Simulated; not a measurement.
Consider the formal exchange of groups at a B–C bond: `BCC(B)O` + `CC[SiH2]C` → `BC[SiH2]CC` + `BCCO`.

Isolated molecules relaxed with PBE0-D4/def2-TZVP; ΔE leaves out vibrations. CCSD(T)/CBS adds triple-zeta CCSD(T) − MP2 to the extrapolated MP2 energy (def2 sets, frozen cores). Functionals use def2-TZVPP. One conformer a species, not always the lowest.

`BCC(B)O`:

Cartesian coordinates in Å:
```
B 0.956 -1.135 1.211
C -0.173 -0.685 0.247
C 0.115 0.575 -0.618
B -1.291 0.834 -1.214
O 0.582 1.648 0.173
H 1.929 -0.465 1.426
H 0.860 -2.180 1.787
H -1.021 -0.487 0.932
H -0.510 -1.537 -0.358
H 0.858 0.291 -1.376
H -2.016 1.643 -0.716
H -1.684 0.130 -2.099
H 1.395 1.369 0.605
```

`CC[SiH2]C`:

```xyz
14

C     0.945    1.110   -1.084
C     0.580   -0.370   -1.025
Si   -0.900   -0.746    0.068
C    -0.607   -0.219    1.841
H     1.213    1.497   -0.097
H     1.797    1.291   -1.745
H     0.110    1.712   -1.453
H     1.431   -0.959   -0.664
H     0.361   -0.747   -2.031
H    -2.096   -0.030   -0.468
H    -1.192   -2.208    0.023
H     0.261   -0.733    2.261
H    -1.472   -0.456    2.465
H    -0.431    0.857    1.909
```

`BC[SiH2]CC`:

Cartesian coordinates in Å:
```
B 2.145 0.405 0.292
C 0.996 0.555 1.288
Si -0.525 1.096 0.280
C -0.953 -0.135 -1.068
C -1.127 -1.565 -0.563
H 2.831 1.344 0.001
H 2.334 -0.634 -0.276
H 0.679 -0.370 1.779
H 1.119 1.355 2.024
H -1.661 1.211 1.238
H -0.281 2.440 -0.311
H -1.871 0.212 -1.556
H -0.171 -0.096 -1.835
H -0.201 -1.949 -0.128
H -1.413 -2.244 -1.371
H -1.902 -1.627 0.206
```

`BCCO`:

```xyz
11

B    -1.171    1.185    0.408
C     0.185    0.457    0.229
C     0.165   -0.935   -0.371
O     1.403   -1.612   -0.277
H    -2.214    0.599    0.316
H    -1.193    2.347    0.696
H     0.568    0.395    1.265
H     0.915    1.103   -0.278
H    -0.172   -0.887   -1.416
H    -0.553   -1.560    0.165
H     2.066   -1.092   -0.737
```

```tsv
level	ΔE (eV)
B2PLYP	-0.27
PBE0	-0.29
```

(1) What does CCSD(T)/CBS give? (An estimate is asked.)

Largest T1 diagnostic among the species: 0.011.

Answers

(1) The calculation gave: -0.28 eV. The listed levels differ from it by 0.01, -0.01 eV.

CCSD(T)/CBS has its own doubt, a few kJ/mol and more with outer-core shells, so smaller differences from it don't rank the levels.

Wall-clock times of runs on species here (11 to 16 atoms): PBE0-D4/def2-TZVPP single point (4 runs), 1.6 to 4.9 s each; PBE0-D4/def2-TZVP relaxation (4 runs), 13 to 81 s each; PBE0-D4/def2-TZVP vibrational analysis (2 runs), 74 s to 1.9 min each; CCSD(T)/def2-TZVPP single point (4 runs), 72 s to 21 min each. They ran on 2 to 4 threads of various Arm Neoverse and Intel Xeon processors. The hosts were shared, and the program was a development build.
